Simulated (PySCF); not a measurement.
Steps of a relaxation of Dy(CN)2

Dy(CN)2 (singlet in the valence; each metal's 4f electrons, 10 of them, lie in its core potential, out of spins and levels). PySCF 2.14.0, RKS PBE0, Dy lcecp-0-SVP with ECP56, C def2-SVP, N def2-SVP; non-relativistic Hamiltonian with scalar-relativistic core potentials where named; density fitting; no spin-orbit coupling. Origin of the start: template. Columns: position (Å) and force (eV/Å). Energies are counted from the last step; some of the 16 steps are shown. Forces carry noise of the integration grid, about 0.01 to 0.03 eV/Å.

Run from Python with OMP_NUM_THREADS=2. Where DIIS fails, smearing, a level shift and second-order steps follow.
It took 33 s on 2 threads of Arm Neoverse V2, on a shared host, from the converged density of the start.

```xyz
5
step 0  E = 0.083 eV
Dy    0.0000    0.0000   -0.3169     0.00    0.00    0.65
C     2.3651    0.0000    0.7415    -0.31    0.00   -0.17
N     3.4330    0.0000    1.2195    -0.30    0.00   -0.15
C    -2.3651    0.0000    0.7415     0.31    0.00   -0.17
N    -3.4330    0.0000    1.2195     0.30    0.00   -0.15
```

```xyz
5
step 5  E = 0.005 eV
Dy    0.0000    0.0000   -0.2037     0.00    0.00    0.00
C     2.3085    0.0000    0.7417     0.08    0.00    0.06
N     3.3981    0.0000    1.1627    -0.07    0.00   -0.06
C    -2.3085    0.0000    0.7417    -0.08    0.00    0.06
N    -3.3981    0.0000    1.1627     0.07    0.00   -0.06
```

```xyz
5
step 10  E = 0.001 eV
Dy    0.0000    0.0000   -0.1021     0.00    0.00    0.00
C     2.3352    0.0000    0.7796     0.06    0.00    0.02
N     3.4655    0.0000    1.0740    -0.06    0.00   -0.02
C    -2.3352    0.0000    0.7796    -0.06    0.00    0.02
N    -3.4655    0.0000    1.0740     0.06    0.00   -0.02
```

Q: Where does the relaxation end?

A: It converges at step 15 in C2v:
```xyz
5
step 15  E = 0
Dy    0.0000    0.0000   -0.0214
C     2.3543    0.0000    0.8084
N     3.5053    0.0000    1.0048
C    -2.3543    0.0000    0.8084
N    -3.5053    0.0000    1.0048
```

Q: How did the contacts change?

A: 
| contact | start (Å) | end (Å) |
| --- | --- | --- |
| Dy1–C2 (CN) | 2.591 | 2.496 |
| Dy1–C4 (CN) | 2.591 | 2.496 |


An lcecp potential fixes the number of 4f electrons, so in runs with it no electron can move into or out of that shell; real Dy(II) is rare or takes another configuration.
